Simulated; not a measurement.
The numbers below are computed, except where a source is named.
Ne+, 9 electrons, occupied as [He] 2s1.75 2p5.25 (fractional occupations, a model configuration).

Code: a radial shooting solver on a logarithmic mesh with Libxc functionals. Model: Dirac Kohn-Sham, exchange-only B88, spin-unpolarised, spherical densities, point nucleus; open shells fill j = l - 1/2 first.

Energy parts (hartree):
| part | energy |
|---|---|
| total | -127.73700 |
| kinetic | 128.03294 |
| electron-nucleus | -302.98822 |
| Hartree | 58.77822 |
| exchange | -11.55993 |

Orbitals (lengths in bohr, moments of r in powers of bohr):
orbital  occ.  eigenvalue (hartree)  <1/r>
1s1/2       2             -31.35346  9.631
2s1/2    1.75              -2.00217  1.691
2p1/2       2              -1.15045  1.541
2p3/2    3.25              -1.14609  1.537

The highest occupied level is 2p3/2 at -31.187 eV. The density falls to 0.001 e/bohr^3 at r = 2.65 bohr. Summed over all electrons, <r^2> = 7.002 bohr^2, which gives a Langevin (diamagnetic) susceptibility term of -5.55 x 10^-6 cm^3/mol.

Run time: the run behind this took 0.06 s (wall time) on one thread (processor not recorded).
